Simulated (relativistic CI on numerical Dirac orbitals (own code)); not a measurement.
Slater and spin-orbit integrals, Fm LX

Computed by Dirac-Coulomb-Breit CI, KLI orbitals optimised for each configuration, model QED (radiative potential, 1s self-energy scaled to tabulated hydrogen-like ionisation energies), unscaled Slater integrals (own radial code, finite nucleus).

Slater integrals F^k, G^k are unscaled and averaged over j, outside the closed core [Ar] 3d10; ζ comes from projecting the Hamiltonian with its Breit term on Σ l·s of the shell.

- 4s2 4p6 4d5: F^2(4d,4d) = 361430, F^4(4d,4d) = 246240, ζ(4d) = 285600 cm⁻¹; <r>(4d) = 0.2749, <r^2>(4d) = 0.0866 (bohr units).
- 4s2 4p6 4d4 4f: F^2(4d,4d) = 361250, F^4(4d,4d) = 246110, ζ(4d) = 285330, F^2(4d,4f) = 366080, F^4(4d,4f) = 236890, G^1(4d,4f) = 350950, G^3(4d,4f) = 249240, G^5(4d,4f) = 185370, ζ(4f) = 61957 cm⁻¹; <r>(4d) = 0.2751, <r^2>(4d) = 0.0867, <r>(4f) = 0.2514, <r^2>(4f) = 0.07125 (bohr units).
- 4s2 4p5 4d6: ζ(4p) = 2.4797e+06, F^2(4d,4d) = 361380, F^4(4d,4d) = 246200, F^2(4p,4d) = 360710, G^1(4p,4d) = 442360, G^3(4p,4d) = 283750, ζ(4d) = 284950 cm⁻¹; <r>(4p) = 0.2739, <r^2>(4p) = 0.0854, <r>(4d) = 0.2749, <r^2>(4d) = 0.08662 (bohr units).

Task: Give the Racah parameters of the d shell in 4s2 4p6 4d5.

Result: B = F²/49 − 5F⁴/441 = 4584 cm⁻¹ and C = 35F⁴/441 = 19543 cm⁻¹.

Averages of the first 9 configurations, taken without configuration mixing, which lowers the lowest level and can move excited configurations by several eV; other configurations of the list can lie among them:

```csv
Configuration,Parity,States,Average energy above the lowest level (eV)
4s2 4p6 4d5,even,252,180.4
4s2 4p6 4d4 4f,odd,2940,549.9
4s2 4p5 4d6,odd,1260,669.7
4s 4p6 4d5 4f,odd,7056,1540.3
4p6 4d7,even,120,2175.0
4p5 4d8,odd,270,2659.8
4s2 4p6 4d3 5s2,even,120,2380.8
4s2 4p6 4d2 4f 5s2,odd,630,2748.4
4s 4p6 4d3 4f 5s2,odd,3360,3740.8
```

Time and hardware: the run behind this took 0.86 s of wall time on one thread of Intel Xeon 6975P-C (Granite Rapids). The host was shared, so the time is rough.
